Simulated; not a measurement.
An input meant for BeCl2O2H4⁻, that is BeCl2(H2O)2 with one electron more (charge -1, doublet; with a point charge).

```yaml
crystal:
  periodic: [false, false, false]
  atoms:
    - {symbol: Be, position_ang: [0.336528, 0.002756, 0.230540]}
    - {symbol: Cl, position_ang: [0.049053, 0.226177, 2.157244]}
    - {symbol: Cl, position_ang: [2.028948, -0.209233, -0.737250]}
    - {symbol: O, position_ang: [-0.433385, 1.386199, -0.504990]}
    - {symbol: H, position_ang: [0.222267, 1.815209, -1.081207]}
    - {symbol: H, position_ang: [-0.658871, 2.010204, 0.206134]}
    - {symbol: O, position_ang: [-0.612890, -1.394581, -0.209441]}
    - {symbol: H, position_ang: [-0.906470, -1.822130, 0.613315]}
    - {symbol: H, position_ang: [-0.025190, -2.014601, -0.674336]}
basis:
  gaussian: {orbitals: def2-mTZVP, final_grid: {core_spheres: 8, valence_spheres: 7, degree: 23}, point_charges: [{charge: 0.50, position_ang: [5.197, 0.120, 0.329]}]}
total_charge: -1
magnetization: {spin_polarized: true, initial_magnetization: 1}
hamiltonian: {xc: {name: B2PLYP}, dispersion: d4}
```

```sh
$ dft run in.yaml --threads 4 --pin off --events-out ev --progress --plain --max-ram 3916MiB
```

Shortened log:

```
Error: invalid value for `hamiltonian.dispersion`: no damping is tabulated for this functional; type it, or the functional that lends it
```

(1) What is wrong with this run?

## Answers

(1) The program holds no damping parameters for this pairing of functional and dispersion term, so they'd have to be typed. The program refused the input.

The calculation behind this (9 atoms in its input) lasted 0.05 s of wall time on 4 threads of Arm Neoverse V2. The host was shared, so the time is rough. The program was a development build.
